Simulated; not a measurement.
Energy profile

The step: C₂H₄BrF (CC(F)Br) → C₂H₃F (C=CF) + HBr; bonds formed: Br1–H8; bonds broken: Br1–C2, C5–H8 (atoms numbered as in the saddle structure below).

Br1  (-1.698, -1.163, 1.319)
C2  (-0.175, -0.006, -0.791)
H3  (-0.283, -0.992, -1.230)
F4  (-0.973, 0.877, -1.280)
C5  (0.723, 0.334, 0.220)
H6  (0.857, 1.392, 0.415)
H7  (1.600, -0.303, 0.292)
H8  (-0.051, -0.138, 1.055)
(Å)

Electronic energies by CCSD(T) at an estimated basis limit (MP2 extrapolated from triple and quadruple zeta, plus CCSD(T) − MP2 in triple zeta), on PBE0-D4/def2-TZVP structures; C2H4BrF, singlet; no counterpoise correction. Computed with an electronic-structure code (basis: def2-TZVPP and def2-QZVPP); correlated methods freeze the cores. Filled d shells of the heavier atoms are correlated. The def2 sets are not built for correlating such inner shells, so the correlated values are less sure here. Extrapolation: Hartree–Fock as exp(−7.88 √X), correlation as X^−2.97.

(1) Give the profile in eV, counted from the start structure. (Judge from chemistry; the value comes from the calculation.)

T1 diagnostic: at most 0.022.

## Answers

(1) The calculation gives:
```tsv
point	eV
start structure	0.000
saddle	2.489
end structure	0.916
separated: HBr (Br1, H8; singlet) + C2H3F (linked as [CH2][CH][F]; C2, H3, F4, C5, H6, H7; singlet)	1.004
```

For scale, one of the runs: CCSD(T)/def2-TZVPP, 197 basis functions, launched by `dft run in.yaml --threads 4 --pin off --events-out ev --progress --plain --max-ram 9574MiB`. The run took 75 s on 4 CPU threads of an Arm Neoverse V2 (shared host), with 2.6 GiB of host memory at its peak.
